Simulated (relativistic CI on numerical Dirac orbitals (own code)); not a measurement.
## Electric-dipole lines of Mt⁷⁷⁺

Method of calculation: Dirac-Coulomb-Breit CI, KLI orbitals optimised for each configuration, a model potential for QED, unscaled Slater integrals (own radial code, finite nucleus).

CI space (outside the closed core [Ar] 3d10): 4s2 4p2, 4s2 4p 4d, 4s 4p3, 4s2 4d2, 4s2 4p 4f, 4p4, 4s 4p2 4d, 4s2 4f2, 4s 4p2 4f, 4p2 4d2, 4s2 4d 4f, 4s 4p 4d2, 4p3 4d, 4p2 4f2, 4s 4p 4d 4f, 4p3 4f, 4s 4p 4f2, 4s2 4d 5s, 4s2 4p 5s, 4p2 4d 4f, 4s2 4f 5s, 4s2 4p 5p, 4s 4p 4d 5s, 4p3 5s, 4s2 4p 5d, 4s 4p2 5s, 4s 4p 4f 5s, 4s2 4p 5f, 4s2 4p 5g, 4p2 4d 5s, 4s2 5s2, 4s 4p2 5p, 4p2 4f 5s, 4s 4p2 5d, 4s2 4p 6s, 4s 4p2 5f. Levels of other configurations are missing.

```
λ vac (nm)                 Lower                   Upper   A (s⁻¹)  E lower (eV)  E upper (eV)
    1.0921   4s2 4p 4d 3F°_2 [6]       4s2 4d2 3F_2 [54]  3.00e+13       1087.75       2223.03
    1.0923   4s2 4p 4d 3F°_3 [9]       4s2 4d2 1G_4 [85]  1.26e+13       1257.20       2392.30
    1.1013   4s 4p2 4d 3D_1 [10]    4s 4p 4d2 3D°_1 [88]  4.92e+13       1292.29       2418.13
    1.1017   4s 4p2 4d 3D_3 [12]   4s 4p 4d2 3F°_4 [125]  1.63e+13       1454.89       2580.29
    1.1032   4s 4p2 4d 3D_2 [11]    4s 4p 4d2 3D°_2 [92]  5.03e+13       1299.79       2423.69
    1.1036      4s2 4p2 3P_0 [1]     4s2 4p 4d 3D°_1 [7]  4.61e+13          0.00       1123.50
    1.1050   4s2 4p 4f 3D_3 [16]   4s2 4d 4f 3P°_2 [170]  3.19e+13       1607.60       2729.59
    1.1058      4s2 4p2 3P_1 [2]    4s2 4p 4d 3P°_1 [33]  3.06e+13        805.05       1926.29
    1.1071      4s 4p3 1P°_1 [5]     4s 4p2 4d 3F_2 [52]  2.52e+13       1031.24       2151.09
    1.1085      4s 4p3 3P°_2 [4]     4s 4p2 4d 3F_3 [50]  1.49e+13       1006.86       2125.37
    1.1091      4s2 4p2 3P_1 [2]    4s2 4p 4d 3D°_2 [30]  1.64e+13        805.05       1922.92
    1.1092      4s 4p3 1P°_1 [5]     4s 4p2 4d 3D_1 [51]  4.40e+13       1031.24       2149.00
    1.1096      4s 4p3 3P°_2 [4]     4s 4p2 4d 3D_2 [48]  3.51e+13       1006.86       2124.21
    1.1116  4s 4p2 4f 3F°_3 [24]  4s 4p 4d 4f 3H_4 [236]  2.54e+13       1816.32       2931.67
    1.1122   4s2 4p 4f 3G_4 [17]   4s2 4d 4f 3H°_5 [164]  3.01e+13       1608.30       2723.02
    1.1123  4s 4p2 4f 3F°_4 [23]  4s 4p 4d 4f 3G_5 [232]  3.58e+13       1809.39       2924.05
    1.1143      4s2 4p2 1D_2 [3]    4s2 4p 4d 3F°_3 [31]  2.63e+13        811.87       1924.53
    1.1146      4s 4p3 3P°_2 [4]     4s 4p2 4d 1F_3 [46]  1.61e+13       1006.86       2119.22
    1.1159      4s2 4p2 1D_2 [3]    4s2 4p 4d 3D°_2 [30]  2.52e+13        811.87       1922.92
    1.1168  4s 4p2 4f 3F°_4 [23]  4s 4p 4d 4f 3F_4 [229]  3.31e+13       1809.39       2919.59
    1.1176  4s 4p2 4f 3F°_3 [21]  4s 4p 4d 4f 3G_4 [208]  3.70e+13       1760.78       2870.21
    1.1193   4s2 4p 4f 3G_4 [17]   4s2 4d 4f 3G°_4 [160]  2.03e+13       1608.30       2715.97
    1.1196   4s2 4p 4f 3G_3 [14]   4s2 4d 4f 3H°_4 [152]  3.34e+13       1552.61       2660.02
    1.1221  4s 4p2 4f 3F°_2 [20]  4s 4p 4d 4f 3G_3 [204]  3.14e+13       1757.96       2862.89
    1.1231   4s 4p2 4d 3D_2 [13]   4s 4p 4d2 3G°_3 [119]  1.99e+13       1469.23       2573.18
    1.1234   4s2 4p 4f 3F_2 [15]   4s2 4d 4f 3F°_2 [153]  2.82e+13       1564.23       2667.85
    1.1248   4s2 4p 4d 3F°_3 [9]       4s2 4d2 1G_4 [77]  2.04e+13       1257.20       2359.43
    1.1276   4s2 4p 4d 3D°_1 [7]       4s2 4d2 3F_2 [54]  3.83e+13       1123.50       2223.03
    1.1906  4s2 4p 4d 3F°_4 [35]    4s 4p2 4d 3F_4 [306]  2.65e+13       2052.32       3093.69
    1.1944   4s2 4p 4d 3F°_3 [9]     4s 4p2 4d 1F_3 [70]  1.50e+13       1257.20       2295.23
    1.1949   4s2 4p 4d 3F°_2 [6]     4s 4p2 4d 3F_3 [50]  1.41e+13       1087.75       2125.37
    1.1975      4s2 4p2 1D_2 [3]       4s 4p3 3S°_1 [29]  2.18e+13        811.87       1847.25
    1.1979  4s2 4p 4d 3F°_3 [31]    4s 4p2 4d 3F_3 [245]  3.18e+13       1924.53       2959.54
    1.1980   4s2 4p 4f 3G_4 [17]   4s 4p2 4f 3F°_3 [151]  2.29e+13       1608.30       2643.18
    1.2012      4s2 4p2 1D_2 [3]       4s 4p3 1D°_2 [28]  2.38e+13        811.87       1844.06
    1.2018   4s 4p2 4d 3D_2 [11]       4p3 4d 3F°_3 [75]  1.58e+13       1299.79       2331.46
    1.2020   4s2 4p 4d 3F°_2 [6]     4s 4p2 4d 1F_3 [46]  1.19e+13       1087.75       2119.22
    1.2053   4s2 4p 4f 3D_3 [16]   4s 4p2 4f 3G°_4 [148]  1.61e+13       1607.60       2636.28
    1.2066   4s2 4p 4d 3D°_1 [7]     4s 4p2 4d 3F_2 [52]  2.48e+13       1123.50       2151.09
    1.2092   4s2 4p 4f 3G_4 [17]   4s 4p2 4f 3G°_5 [146]  1.48e+13       1608.30       2633.61
    1.2146   4s2 4p 4d 3F°_3 [9]     4s 4p2 4d 3F_4 [65]  1.15e+13       1257.20       2278.00
    1.2159   4s2 4p 4d 3P°_2 [8]     4s 4p2 4d 3D_3 [64]  2.10e+13       1254.90       2274.58
    2.7561      4s2 4p2 3P_1 [2]     4s2 4p 4d 3P°_2 [8]  1.97e+12        805.05       1254.90
    2.7673      4s 4p3 3P°_2 [4]     4s 4p2 4d 3D_3 [12]  1.74e+12       1006.86       1454.89
    2.7841      4s2 4p2 1D_2 [3]     4s2 4p 4d 3F°_3 [9]  1.83e+12        811.87       1257.20
```

Terms are leading LS components. Brackets give the number of a level in order of energy, since labels repeat. The list gives strong lines, with weight on those to low levels, without lines whose two gauges differ by over a factor of 2.5, among the lowest 400 of 1751 levels, so that lines to higher ones, which can be the strongest, are missing. Levels whose partners in the same complex of configurations lie outside the list can be far off, and so can their lines. Rates are taken at the computed energies, electric ones in the length gauge.

At this charge energies of transitions that change n are usually good to better than 1 %, and those within a shell (Δn = 0) to a few per cent.

Q: From the table, what is the radiative lifetime of 4s2 4d2 3F_2?

A: The listed rates from this level add up to about 6.82e+13 s⁻¹, 100 % of its decay; with all channels τ = 1.46e-14 s.

LS names give the leading component of a level, which can be under half, so a name can repeat, a term be missing and a line seem to break the LS rules.

Run time: the run behind this took 3.4 s of wall time on one thread (processor not recorded).
